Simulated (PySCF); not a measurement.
**Calculated properties of TiCp*Me3 (`C[c]12->[Ti+]345([CH3])([CH3])([CH3])<-[c]1(C)[c]->3(C)[c-]->4(C)[c]->52C`)**

Compound: TiCp*Me3, C13H24Ti (singlet state).
Geometry (PBE0-D3(BJ)/def2-SVP, Å), atoms numbered from 1 in this order:
```xyz
38
C13H24Ti angstrom
Ti     0.0287    0.0029   -1.0505
C      2.6569   -0.0606    1.2022
C      1.1765   -0.0258    1.0216
C      0.3654    1.1426    0.9904
C      0.8820    2.5436    1.0022
C     -0.9969    0.7388    0.9481
C     -2.1901    1.6347    0.9960
C     -1.0301   -0.6877    0.9486
C     -2.2640   -1.5269    0.9907
C      0.3114   -1.1557    0.9909
C      0.7613   -2.5791    1.0140
H      2.9129   -0.0590    2.2756
H      3.1474    0.8107    0.7468
H      3.1033   -0.9619    0.7598
H      0.0960    3.2679    0.7508
H      1.7046    2.6802    0.2830
H      1.2735    2.8111    1.9979
H     -3.0427    1.2071    0.4495
H     -2.5160    1.7944    2.0378
H     -1.9803    2.6202    0.5588
H     -3.0860   -1.0723    0.4195
H     -2.6158   -1.6515    2.0290
H     -2.0904   -2.5288    0.5755
H     -0.0516   -3.2661    0.7435
H      1.1157   -2.8636    2.0188
H      1.5931   -2.7546    0.3145
C      1.9496   -0.0162   -1.8531
H      1.7725   -0.0056   -2.9457
H      2.5217   -0.9253   -1.6054
H      2.5562    0.8669   -1.5946
C     -0.8930    1.6278   -1.9664
H     -0.6333    1.5061   -3.0354
H     -0.5469    2.6199   -1.6351
H     -1.9907    1.5820   -1.8716
C     -0.9007   -1.6184   -1.9661
H     -1.9969   -1.5907   -1.8532
H     -0.5329   -2.6078   -1.6497
H     -0.6599   -1.4841   -3.0380
```

From PBE0-D3(BJ)/def2-SVP geometry optimisation, gas phase (PySCF):

```yaml
Rotational_constants_A_B_C: 0.627, 0.622, 0.589 GHz
```

From B3LYP/pcSseg-1 (pcSseg-2 on Ti) ground state and GIAO shieldings, non-relativistic (PySCF):

```yaml
Dipole_moment: 2.07 D
HOMO_energy: -6.25 eV
LUMO_energy: -1.27 eV
HOMO–LUMO_gap: 4.98 eV
13C_chemical_shifts_computed_TMS_as_zero_by_class: 126.5 (C3/C4/C6/C8/C10), 58.1 (C27/C31/C35), 13.9 (C2/C5/C7/C9/C11) ppm
1H_chemical_shifts_computed_TMS_as_zero_by_class: 1.91 (H12 and 14 like it), 0.81 (H28/H29/H30/H32/H33/H34/H36/H37/H38) ppm
```

Monoisotopic mass from the formula: 228.1357 u.

The dipole equals about 6.9 × 10⁻³⁰ C·m (1 D = 3.33564 × 10⁻³⁰ C·m). The rotational constants are those of a nearly oblate symmetric top. With B = h/(8π²I), that is 505.379 GHz u Å² over I, the principal moments of inertia are 805.7, 811.9 and 858.0 u Å² (most abundant isotopes); the inertial defect Ic − Ia − Ib is -759.6 u Å² (zero for a rigid planar frame, negative otherwise).

Geometry: PBE0-D3(BJ)/def2-SVP; no solvent or vibrations. NMR classes are plain means over equivalent atoms (diastereotopic ones count apart unless rotation or inversion swaps them), as if these changed places fast; in this geometry the members of some classes differ.

For the geometry optimisation (PBE0-D3(BJ)/def2-SVP), hardware: Intel Xeon at 2.60 GHz, 2 threads, no GPU, on a shared host. Cost: 15 min wall, 34 min CPU, 3.5 GiB resident at most.
